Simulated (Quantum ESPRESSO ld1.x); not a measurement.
All-electron atom: Po79+ in [He] 2s2 2p1.

Calculated with ld1.x of Quantum ESPRESSO 7.5: Dirac Kohn-Sham, BLYP, spin-unpolarised, spherical densities, point nucleus; open shells are shared between the two j in proportion to 2j + 1.

Energy parts (eV):
total: -289021
kinetic: 365767
electron-nucleus: -660914
Hartree: 8719
exchange-correlation: -2593

Orbitals (lengths in bohr, moments of r in powers of bohr; r(max) is where P^2 peaks):
| orbital | occ. | eigenvalue (eV) | r(max) |
|---|---|---|---|
| 1s1/2 | 2 | -103259 | 0.0094 |
| 2s1/2 | 2 | -25537.3 | 0.054 |
| 2p1/2 | 0.333333 | -25220.3 | 0.040 |
| 2p3/2 | 0.666667 | -22515.2 | 0.047 |

The highest occupied level is 2p3/2 at -22515 eV. For comparison, the ionisation energy in NIST's Atomic Spectra Database is 25360 eV (theoretical). In exact Kohn-Sham theory the highest level is minus the ionisation energy; the functional's error, spin-orbit coupling or QED terms that a run lacks, the filling of open shells and the uncertainty of a tabulated value can all part the two.

Beside tabulated values, note that spin-unpolarised runs miss the spin-polarisation part of the exchange energy of open shells.

The run behind this took 0.68 s of wall time on one thread (processor not recorded).
